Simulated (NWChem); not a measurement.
AlH₃O₂Cl₂; SMILES of its parts O.[Cl][Al]([Cl])[OH]

```xyz
8

Al    -0.1988     0.0704     0.1467
Cl     0.7776     1.9115     0.4649
Cl     1.0613    -1.6044    -0.2126
O     -1.7356    -0.2031     0.8677
H     -1.9680    -0.0711     1.7869
O     -1.0969     0.0952    -1.5887
H     -2.0139    -0.0788    -1.3075
H     -0.8115    -0.6454    -2.1449
```
Atoms are numbered in this order, from 1.

All runs: NWChem. Pople sets run with spherical d functions. STO-3G and 3-21G are far too small for this property and stand as cheap habits. Geometry: optimised at PBE0/def2-SVP. GIAO values for the isolated, static molecule; σ is the absolute isotropic shielding, δ = σ(reference) − σ with the isolated reference molecule computed at the same levels (1H: tetramethylsilane, 17O: water).

For level Hartree-Fock/STO-3G:

| Quantity | Result |
|---|---|
| σ Cl3 (ppm) | 1220.0 |
| δ O4 (ppm) | -69.9 |
| δ H5 (ppm) | -2.45 |
| δ O6 (ppm) | -24.2 |
| δ H7 (ppm) | 3.58 |
| δ H8 (ppm) | 2.93 |

Q: How do the values read with level Hartree-Fock/6-31G* instead?

A: 
| Quantity | Value |
|---|---|
| σ Cl3 (ppm) | 1042.2 |
| δ O4 (ppm) | 15.0 |
| δ H5 (ppm) | 1.28 |
| δ O6 (ppm) | 33.9 |
| δ H7 (ppm) | 4.52 |
| δ H8 (ppm) | 3.41 |
